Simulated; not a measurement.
The numbers below are computed, except where a source is named.
Charge is removed step by step from the 4s down level of the radon ion Rn3+, starting from [Ar] 3d10 4s(up 1, down 1) 4p6 4d10 4f14 5s2 5p6 5d10 6s2 6p3. Code: a radial shooting solver on a logarithmic mesh with Libxc functionals. Model: non-relativistic Kohn-Sham, PBE, spin-polarised, spherical densities, point nucleus; open shells are filled with parallel spins first (spin-orbit coupling, left out, can overturn this in heavy ions); relativity is left out, which matters for an element this heavy.

\begin{tabular}{lrrr}
removed (e) & E - E(0) (eV) & eigenvalue (eV) & E minus straight line (eV) \\ \hline
0 & 0.000 & -881.76 & 0.000 \\
0.1 & 88.349 & -885.23 & -1.581 \\
0.2 & 177.05 & -888.71 & -2.814 \\
0.3 & 266.09 & -892.21 & -3.698 \\
0.4 & 355.49 & -895.72 & -4.231 \\
0.5 & 445.24 & -899.25 & -4.412 \\
0.6 & 535.34 & -902.78 & -4.241 \\
0.7 & 625.79 & -906.33 & -3.715 \\
0.8 & 716.60 & -909.89 & -2.834 \\
0.9 & 807.77 & -913.47 & -1.596 \\
1 & 899.30 & -917.05 & 0.000 \\
\end{tabular}

Removing the whole electron costs 899.30 eV by Delta-SCF, against 881.76 eV from minus the eigenvalue at the starting occupation. Slater's transition state (half an electron removed) gives 899.25 eV. Integrating minus the eigenvalue over the occupation (Janak's theorem) gives 899.30 eV. The mean slope of the eigenvalue, de/dn, is 35.3 eV per electron.

Timing: 11 timed runs behind this needed 0.24 to 0.26 s of wall time each (median 0.24 s), on one thread (processor not recorded).
